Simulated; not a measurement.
PBE exchange is replaced step by step with exact exchange (0 % is PBE, 25 % PBE0; no dispersion term), basis def2-SVP. System: AlEt2(OiPr) (C7H17AlO). The state is a singlet with charge 0. Geometry: PBE-D4/def2-SVP.

Geometry of the singlet:

```xyz
26

Al    1.001    0.167    0.304
C     1.686   -1.379   -0.727
C     0.732   -2.478   -1.214
H     2.499   -1.820   -0.103
H     2.232   -0.936   -1.594
H     1.256   -3.274   -1.788
H     0.212   -2.981   -0.371
H    -0.061   -2.075   -1.879
C     2.216    1.274    1.393
C     1.593    2.483    2.109
H     3.052    1.599    0.730
H     2.712    0.596    2.129
H     2.337    3.056    2.703
H     1.129    3.191    1.391
H     0.784    2.175    2.805
O    -0.634    0.705    0.324
C    -1.931    0.480   -0.176
C    -2.493   -0.850    0.336
C    -1.957    0.569   -1.705
H    -2.580    1.298    0.222
H    -1.906   -1.703   -0.066
H    -3.550   -0.986    0.029
H    -2.447   -0.886    1.443
H    -1.536    1.537   -2.042
H    -1.354   -0.248   -2.154
H    -2.991    0.487   -2.098
```

| exact exchange (%) | HOMO (eV) | LUMO (eV) | gap (eV) |
| --- | --- | --- | --- |
| 0 | -5.54 | -0.69 | 4.85 |
| 5 | -5.80 | -0.53 | 5.27 |
| 10 | -6.06 | -0.37 | 5.68 |
| 15 | -6.32 | -0.22 | 6.10 |
| 35 | -7.38 | 0.41 | 7.79 |
| 50 | -8.17 | 0.88 | 9.05 |

(1) Fit a straight line to the column «gap (eV)» against the share of exact exchange and predict its value at 25 %.

## Answers

(1) With x = exact exchange (%) and y = gap (eV): mean x = 19.17, mean y = 6.457; Σ(x − x̄)(y − ȳ) = 157.3, Σ(x − x̄)² = 1871; slope b = 0.08407, intercept a = ȳ − b·x̄ = 4.845. The residuals of the fitted rows reach 0.01. At x = 25 the line gives 4.845 + (0.08407 × 25) = 6.95; the run gave 6.94, 0.01 less than the line.

Timing: 7 timed runs behind this (inputs of 26 atoms) needed 1.5 to 2.5 s of wall time each (median 2 s), on one NVIDIA H100 GPU, with 2 threads of AMD EPYC 7R13. Of these: PBE-D4/def2-SVP single point, 2 s. Launch command: `dft run in.yaml --threads 2 --pin off --events-out ev --progress --plain --max-ram 22528MiB --backend cuda --devices 0, --max-vram 18GiB`. The hosts and some GPUs were shared with other jobs. The program was a development build.
